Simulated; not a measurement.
```yaml
crystal:
  periodic: [false, false, false]
  atoms:
    - {symbol: Na, position_ang: [-1.416311, -1.380507, -3.954575]}
    - {symbol: Cl, position_ang: [-1.472254, -1.451069, -1.306275]}
    - {symbol: Na, position_ang: [-1.291199, -1.304822, 1.354052]}
    - {symbol: Cl, position_ang: [-1.251796, -1.276663, 4.058723]}
    - {symbol: Cl, position_ang: [-1.254357, 1.280720, -4.056665]}
    - {symbol: Na, position_ang: [-1.289214, 1.309051, -1.351924]}
    - {symbol: Cl, position_ang: [-1.465344, 1.455878, 1.308711]}
    - {symbol: Na, position_ang: [-1.405292, 1.385072, 3.956913]}
    - {symbol: Cl, position_ang: [1.247647, -1.281373, -4.058494]}
    - {symbol: Na, position_ang: [1.286967, -1.309189, -1.353825]}
    - {symbol: Cl, position_ang: [1.467525, -1.455689, 1.306514]}
    - {symbol: Na, position_ang: [1.411826, -1.384491, 3.954790]}
    - {symbol: Na, position_ang: [1.409777, 1.379862, -3.957137]}
    - {symbol: Cl, position_ang: [1.470057, 1.450937, -1.308952]}
    - {symbol: Na, position_ang: [1.293466, 1.305014, 1.351696]}
    - {symbol: Cl, position_ang: [1.258503, 1.277259, 4.056439]}
basis:
  gaussian: {orbitals: def2-TZVP, initial_orbitals: start.molden}
total_charge: 1
magnetization: {spin_polarized: true, initial_magnetization: 1}
hamiltonian: {xc: pbe0, dispersion: d4}
scf: {omitted_lower_state_checks: [starts]}
output: {orbitals: {seedname: orbitals}}
```

The file start.molden holds the orbitals of an earlier run on this structure, at another level or in another basis.

```sh
$ dft run in.yaml --threads 4 --pin off --events-out ev --progress --plain --max-ram 6963MiB
```

Question: Does this run fit into the memory that it is given?

Answer: No. It has 552 basis functions, and the program plans for 13 GiB where 7 GiB are given.

Timing: the PBE0-D4/def2-TZVP single point behind this (16 atoms in its input) lasted 23 s of wall time on 4 threads of Arm Neoverse V2. The host was shared, and the program was a development build.
